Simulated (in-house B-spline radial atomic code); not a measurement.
Rn. Computed with a B-spline radial atomic code. Model: all-electron spherical atom, spin shells full or empty, radial basis limit, no spin-orbit coupling, Breit or QED, empty-state partial waves extrapolated as (l+1/2)^-4, RPA, G0W0 and static COHSEX of the highest shell as one setting changes (uncorrelated shells keep exact exchange).

Without the two-electron picture change, core correlation of heavy ions comes too large.

Given: element Rn; charge 0; filled core Xe; hamiltonian one-electron scalar X2C; mean-field start Hartree-Fock; highest l of empty states 9; nuclear rms radius 5.6915 fm; highest mean-field shell 6p.

Shell: 4f 7 7, 5d 5 5, 6s 1 1, 6p 3 3 (electrons up and down).

```
lowest nl shells left uncorrelated  RPA correlation energy (hartree)  G0W0 level (eV)  G0W0 minus most complete (meV)  COHSEX level (eV)  linearised minus solved G0W0 (meV)
                                 0                           -7.2031           -12.28                               0            -13.909                                -0.5
                                 1                           -6.9432           -12.28                             0.1            -13.909                                -0.5
                                 2                           -6.7262           -12.28                             0.2            -13.909                                -0.5
                                 3                           -6.1007           -12.28                             0.5            -13.908                                -0.5
                                 4                           -5.9025           -12.28                             0.4            -13.908                                -0.5
                                 5                                 ?                ?                               ?                  ?                                   ?
                                 6                           -4.2636          -12.278                             2.6            -13.903                                -0.5
                                 7                           -4.0823           -12.28                             0.5            -13.907                                -0.5
                                 8                           -3.5385          -12.293                           -12.8            -13.936                                -0.5
                                 9                           -2.6135           -12.28                               0            -13.913                                -0.5
                                10                                 ?                ?                               ?                  ?                                   ?
                                11                           -1.1964           -12.23                              50            -13.821                                -0.5
                                12                          -0.83396          -12.225                            55.6            -13.813                                -0.4
                                13                          -0.22996          -11.995                           285.1            -13.387                                -0.2
                                14                          -0.15531          -12.127                           153.1            -13.487                                -0.3
```

Q: What follows for lowest nl shells left uncorrelated = 5?

A: RPA correlation energy -5.288 hartree; G0W0 level -12.282 eV; G0W0 minus most complete -1.4 meV; COHSEX level -13.912 eV; linearised minus solved G0W0 -0.5 meV.

Q: What follows for lowest nl shells left uncorrelated = 10?

A: RPA correlation energy -1.3172 hartree; G0W0 level -12.229 eV; G0W0 minus most complete 51.3 meV; COHSEX level -13.817 eV; linearised minus solved G0W0 -0.5 meV.

Run times: 15 timed runs behind this took 1.9 to 11 s of wall time each (median 6.4 s), on one thread of Arm Neoverse N1. The hosts were shared with other jobs.
